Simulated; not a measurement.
All-electron atom: Cl I in [Ne] 3s1.75 3p5 4p0.25 (fractional occupations, a model configuration). Calculated with a radial shooting solver on a logarithmic mesh with Libxc functionals: scalar-relativistic Kohn-Sham, MS2 meta-GGA, spin-unpolarised, spherical densities, finite nucleus; meta-GGA in the generalised Kohn-Sham scheme; Fermi nuclear charge, rms radius 3.3654 fm.

Normalised radial functions P(r) = r R(r), r in bohr:

| r | 3p |
|---|---|
| 0.005405 | 0.0013 |
| 0.007326 | 0.0023 |
| 0.009928 | 0.0041 |
| 0.01346 | 0.0073 |
| 0.01809 | 0.0127 |
| 0.02452 | 0.0219 |
| 0.03323 | 0.0373 |
| 0.04503 | 0.0619 |
| 0.06103 | 0.0994 |
| 0.08271 | 0.1525 |
| 0.1121 | 0.2207 |
| 0.1519 | 0.2949 |
| 0.2059 | 0.3514 |
| 0.279 | 0.3518 |
| 0.3752 | 0.2573 |
| 0.5084 | 0.0410 |
| 0.6891 | -0.2723 |
| 0.9339 | -0.5868 |
| 1.266 | -0.7755 |
| 1.715 | -0.7519 |
| 2.325 | -0.5527 |
| 3.151 | -0.3067 |
| 4.27 | -0.1245 |
| 5.787 | -0.0343 |
| 7.843 | -0.0059 |
| 10.54 | -0.0006 |
| 14.29 | 0.0000 |
| 19.37 | 0.0000 |
| 26.25 | 0.0000 |
| 35.57 | 0.0000 |

3p: eigenvalue -10.905 eV, 1 radial node at r = 0.532 bohr, <r> = 1.79 bohr, 90 % of the charge inside 2.81 bohr.

The run behind this took 0.11 s (wall time) on one thread of Arm Neoverse N1. The host was shared with other jobs, which can slow a run.
